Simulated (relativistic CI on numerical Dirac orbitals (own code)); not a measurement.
# What each ingredient does to the levels of Rg LXXI

Base calculation: Dirac-Coulomb-Breit CI, separate exchange-only KLI orbitals for each configuration, QED by a radiative potential, unscaled Slater integrals.

CI space (outside the closed core [Ar] 3d10): 4s2 4p6 4d5, 4s2 4p6 4d4 4f, 4s2 4p5 4d6, 4s2 4p5 4d5 4f, 4s 4p6 4d6, 4s 4p6 4d5 4f, 4s2 4p6 4d3 4f 5s, 4s2 4p6 4d4 5s, 4s2 4p6 4d4 5p, 4s2 4p6 4d4 5d, 4s2 4p5 4d5 5s, 4s2 4p6 4d4 5f, 4s2 4p6 4d3 5s 5p, 4s2 4p6 4d4 5g, 4s 4p6 4d4 4f 5s, 4p6 4d6 4f, 4s2 4p6 4d4 6s, 4p6 4d7, 4p5 4d8, 4p5 4d7 4f, 4s2 4p6 4d3 5s2, 4s2 4p6 4d2 4f 5s2, 4s2 4p5 4d3 4f 5s2, 4s 4p6 4d3 4f 5s2. Double excitations out of closed p, d and f shells are left out; levels of such configurations are missing from the list, as are those of other unlisted configurations, and high levels can miss mixing partners. These lack a partner that the ground configuration has and come out too high: 4s2 4p5 4d5 5s.

Variants: (1) Breit term removed; (2) one mean potential for all configurations. Shifts of the energy above 4s2 4p6 4d5 2D_5/2, in cm⁻¹, for the lowest level and the first level of each name with at least 55 % of one term (blank where a level changes its place among those of its configuration and J or its character, or is not in the variant):

```
              Level     Base    Δ(1)  Δ(2)
 4s2 4p6 4d5 2D_5/2        0       0     0
 4s2 4p6 4d5 2D_3/2  1403983  +16354   +11
 4s2 4p6 4d5 4G_9/2  2374943  +41493   +24
4s2 4p6 4d5 2I_13/2  2393964  +48357   +25
 4s2 4p6 4d5 4D_1/2  2407002  +34768   +23
 4s2 4p6 4d5 2G_7/2  2466290  +41226   +23
 4s2 4p6 4d5 4F_5/2  2482439  +35597   +24
 4s2 4p6 4d5 2P_3/2  2657283  +34924   +22
```

At this charge energies of transitions that change n are usually good to better than 1 %, and those within a shell (Δn = 0) to a few per cent.

Ionisation energy from the two ground configurations alone: base 5190.49 eV; Breit term removed 5194.28 eV.

LS names give the leading component of a level, which can be under half, so a name can repeat, a term be missing and a line seem to break the LS rules.

Run times: 3 timed runs behind this took 8.4 to 9.6 s of wall time each, on one thread of Intel Xeon 6975P-C (Granite Rapids). The hosts were shared, so the times are rough.
